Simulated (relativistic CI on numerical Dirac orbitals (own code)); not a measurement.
## Sensitivity of the levels of Np43+ to α

These numbers are calculated, not measured: Dirac-Coulomb-Breit CI, separate exchange-only KLI orbitals for each configuration, derivatives by finite differences, unscaled Slater integrals, QED left out (own radial code, finite nucleus).

Configuration list (outside the closed core [Ar] 3d10 4p6 4d10): 4s²4f⁴, 4s²4f³5s, 4s²4f³5p, 4s²4f²5s², 4s4f⁵, 4f⁴5s². Levels of other configurations are missing.

With x = (α/α₀)² − 1 an excitation energy changes as ω = ω₀ + qx; K = 2q/ω₀ is the relative enhancement. Terms are leading LS components, so labels can repeat.

Lowest level 4s²4f⁴ ⁵I4.

```tsv
Level	ω₀ (cm⁻¹)	q (cm⁻¹)
4s²4f⁴ ³F2	51250.3	-7808
4s²4f⁴ ⁵I5	90643.5	108600
4s²4f⁴ ⁵I4	122993.2	96380
4s²4f⁴ ⁵I6	128510.6	117800
4s²4f⁴ ⁵F1	131723.5	104600
4s²4f⁴ ³K7	139610.4	107100
4s²4f⁴ ³G3	144917.0	103400
4s²4f⁴ ³M8	146182.0	100400
4s²4f⁴ ⁵G2	149072.7	103000
4s²4f⁴ ³P0	149610.1	2131
4s²4f⁴ ⁵G3	154923.3	104700
4s²4f⁴ ³P2	163146.9	111400
4s²4f⁴ ³G5	180472.1	111900
4s²4f⁴ ⁵F4	206886.6	124400
4s²4f⁴ ⁵I6	211750.3	204300
4s²4f⁴ ⁵I7	229980.0	216600
4s²4f⁴ ⁵D1	231645.4	111700
4s²4f⁴ ⁵G4	238392.6	134500
4s²4f⁴ ³M8	241287.8	214700
4s²4f⁴ ³H6	250911.3	122600
4s²4f⁴ ³H4	251639.1	209100
4s²4f⁴ ⁵G5	254005.7	170900
4s²4f⁴ ⁵F2	255450.3	194900
```

At this charge energies of transitions that change n are usually good to better than 1 %, and those within a shell (Δn = 0) to a few per cent.

Problem. Which transition from the lowest level has the largest |K|?

Solution. 4s²4f⁴ ⁵I5 at 90643.5 cm⁻¹, K = 2.4.
